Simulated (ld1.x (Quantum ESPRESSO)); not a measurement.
# Logarithmic derivatives: As, PAW

arsenic, PAW, made with ld1.x (Quantum ESPRESSO) 7.5 (PBE, scalar-relativistic). Core [Ar], reference 3d10 4s2 4p2.5 (charge +0.5). Waves: 4s (bound): rcut 1.65, rcutus 1.75 bohr; 4s channel at -0.85 Ry: rcut 1.65, rcutus 1.75 bohr; 4p (bound): rcut 1.30, rcutus 1.55 bohr; 4p channel at 4.15 Ry: rcut 1.30, rcutus 1.55 bohr; 3d (bound): rcut 0.70, rcutus 0.95 bohr; 3d channel at -2.9 Ry: rcut 0.70, rcutus 0.95 bohr. Local part: all-electron potential smoothed inside 1.60 bohr (lloc = -2). Core correction: Bessel-smoothed model core inside 0.55 bohr. Augmentation charge: PSQ, radius 0.60 bohr.

The phase is arctan(r·u′/u) with u = r·R(r), unwrapped; energies in Ry, scanned from -5 to 5 Ry. A pole is an energy at which the radial function vanishes at the test radius. The pseudo phase is shifted by a multiple of π to meet the all-electron one at the reference energy, and phase errors are pseudo minus all-electron; the curves can meet again beyond the range given. Levels narrower than the energy grid can be missing from the lists of poles.

| channel | radius (bohr) | reference energy (Ry) | poles, all-electron | poles, pseudo | unbroken range about the reference energy with phases within 0.05 rad | phase error 1 Ry above the reference energy (rad) |
| --- | --- | --- | --- | --- | --- | --- |
| s | 1.91 | -1.38 | 1.70 | 1.69 | the whole range | -0.000 |
| p | 1.91 | -0.67 | 3.37 | 3.37 | the whole range | -0.000 |
| d | 1.91 | -3.33 | -3.23 | -3.23 | the whole range | -0.000 |

Phases in the d channel:

```csv
E (Ry),all-electron,pseudo
-5.00,1.316,1.316
-4.48,1.291,1.291
-3.96,1.237,1.237
-3.44,0.434,0.433
-2.92,-1.759,-1.759
-2.40,-1.832,-1.832
-1.88,-1.877,-1.878
-1.36,-1.923,-1.923
-0.84,-1.980,-1.980
-0.32,-2.057,-2.057
0.20,-2.173,-2.173
0.72,-2.369,-2.367
1.24,-2.730,-2.723
1.76,-3.321,-3.306
2.28,-3.882,-3.866
2.80,-4.208,-4.195
3.32,-4.388,-4.377
3.84,-4.496,-4.487
4.36,-4.569,-4.560
4.88,-4.622,-4.613
```

Cost: the calculation behind this needed 1.8 s of wall time on one thread (processor not recorded).
